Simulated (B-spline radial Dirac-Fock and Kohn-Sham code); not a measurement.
**Photoemission from Fr at 2300 eV, detector at θ = 54.7°, φ = 0°**

System: neutral francium, [Rn] 7s1. Method: Dirac-Hartree-Slater photoionisation with a Latter tail; cross sections with all multipoles, angular parameters from the dipole term and its interference with E2. Computed with an atomic code on a B-spline grid. Thresholds are tabulated edges, those marked * orbital energies of the model. For linearly polarised light dσ/dΩ = σ/(4π) [1 + β P₂(cos θ) + (δ + γ cos²θ) sin θ cos φ], with θ from the polarisation vector and φ the angle between the beam and the projection of the electron momentum on the plane normal to the polarisation. The dipole factor is 1 + βP₂ and the non-dipole term is the rest of the bracket. Open shells are filled statistically over j.

Input file task.json (cfg lists n, l and occupation; rrms is the nuclear radius in fm):

```json
{"items": [{
  "Z": 87,
  "q": 0,
  "cfg": [[1, 0, 2], [2, 0, 2], [2, 1, 6], [3, 0, 2], [3, 1, 6], [3, 2, 10], [4, 0, 2], [4, 1, 6], [4, 2, 10], [4, 3, 14], [5, 0, 2], [5, 1, 6], [5, 2, 10], [6, 0, 2], [6, 1, 6], [7, 0, 1]],
  "A": 223,
  "rrms": 5.6951,
  "do": "xps",
  "hv": [55.7, 60, 66.1, 80, 100, 102.0, 118.0, 131.0, 148.0, 184.0, 223.0, 233.0, 300, 332.0, 369.0, 454.0, 642.0, 675.0, 1150.0, 1253.6, 1486.9, 2000, 2300.0, 2984.4, 3340.0, 4250.0, 4770.0, 6710.0, 7490.0, 8410.0],
  "edges": {"K": 101137.0, "L1": 18639.0, "L2": 17907.0, "L3": 15031.0, "M1": 4652.0, "M2": 4327.0, "M3": 3663.0, "M4": 3136.0, "M5": 3000.0, "N1": 1153.0, "N2": 980.0, "N3": 810.0, "N4": 603.0, "N5": 577.0, "N6": 268.0, "N7": 268.0, "O1": 234.0, "O2": 182.0, "O3": 140.0}
}]}
```

Run with: `python xray2_run.py task.json out`

```csv
subshell,threshold (eV),σ (kb),β,γ,δ,dipole factor,non-dipole term,dσ/dΩ (kb/sr)
4s,1153.0,16.2,1.77,0.76,0.000,1.002,+0.206,1.55
4p1/2,980.0,18.2,1.48,0.50,0.009,1.001,+0.144,1.66
4p3/2,810.0,50.7,1.45,0.23,0.004,1.001,+0.067,4.31
4d3/2,603.0,67.8,1.20,-0.06,0.012,1.001,-0.006,5.37
4d5/2,577.0,97.5,1.30,-0.06,0.012,1.001,-0.006,7.72
4f5/2,268.0,54.9,1.07,0.33,0.104,1.001,+0.174,5.13
4f7/2,268.0,69.7,1.06,0.34,0.104,1.001,+0.179,6.54
5s,234.0,4.50,1.81,0.49,-0.001,1.002,+0.132,0.406
5p1/2,182.0,4.79,1.66,0.27,-0.007,1.001,+0.066,0.407
5p3/2,140.0,11.8,1.60,0.10,-0.004,1.001,+0.025,0.966
5d3/2,68.19*,10.9,1.34,-0.04,0.014,1.001,+0.001,0.873
5d5/2,62.89*,15.3,1.40,-0.02,0.013,1.001,+0.005,1.22
6s,32.16*,0.833,1.82,0.44,-0.002,1.002,+0.119,0.0743
6p1/2,18.81*,0.713,1.68,0.23,-0.008,1.001,+0.055,0.0600
6p3/2,13.66*,1.58,1.62,0.08,-0.004,1.001,+0.020,0.128
7s,3.72*,0.0271,1.82,0.44,-0.002,1.002,+0.117,0.00241
```
